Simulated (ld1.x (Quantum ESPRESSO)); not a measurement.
Cs: TM pseudisation with PW91, scalar-relativistic reference atom.

caesium, norm-conserving Troullier–Martins (Kleinman–Bylander form), made with ld1.x (Quantum ESPRESSO) 7.5 (PW91, scalar-relativistic). Core [Kr] 4d10 5s2, reference 5p6 5d0 6s0.5 6p0.5. Waves: 6s (bound): rc 3.40 bohr; 5p (bound): rc 2.90 bohr; 5d (bound, empty): rc 3.55 bohr. Local part: all-electron potential smoothed inside 3.15 bohr (lloc = -1). Core correction: a·sin(br)/r model core, default radius (core density twice the valence density).

Occupied shells without a wave of their own: 6p. They enter only through the test configuration that unscreens the potential, and ld1.x also counts them in the model core charge.

All-electron outer shells of the reference configuration (PW91, scalar-relativistic, ld1.x):

| shell | level (eV) | outermost node (bohr) | outermost maximum (bohr) |
| --- | --- | --- | --- |
| 4d | -74.97 | 0.33 | 0.72 |
| 5s | -27.46 | 0.82 | 1.54 |
| 5p | -14.21 | 0.89 | 1.79 |
| 6s | -2.41 | 2.10 | 4.68 |
| 6p | -1.05 | 2.60 | 6.81 |
| 5d | -0.77 | 1.06 | 3.17 |

(1) Estimate the cutoffs (Ry, on a coarse ladder) from which the occupation-weighted sum of valence levels, in a spherical-Bessel basis at the reference potential, stays within 10 and 1 mRy of its value at 400 Ry.

(2) Does the potential have ghost states?

(3) Which valence shell sets the plane-wave cutoff?

(4) Tests: 5p6 5d0 6s1 6p0; 5p6 5d0 6s0 6p0; 5p6 5d0 6s0.5 6p0; 5p5 5d0 6s1 6p0; 5p6 5d0 6s0 6p1; 5p6 5d1 6s0 6p0; 5p6 5d0.5 6s0.5 6p0. Which has the largest error in its energy relative to the reference configuration, and how large is it?

Answers

(1) 8 Ry and 18 Ry.

(2) Ghost state, extra bound levels that the all-electron valence spectrum of the same l lacks: s at -13.7 eV. A true bound ghost makes a file unfit for plane-wave use.

(3) 5p: its level needs 12 Ry to come within 1 mRy, against 8 Ry for 6s.

(4) 5p5 5d0 6s1 6p0, with -192 meV (all-electron minus pseudo) on +17.24 eV.

ld1.x takes every shell without a wave as core, so the model core holds the 6p electrons as well and exchange and correlation see them twice. This cancels in the reference configuration, but the file is broken for other ones, and its errors say nothing about a proper core correction.

The run behind this took 2.5 s (wall time) on one thread (processor not recorded).
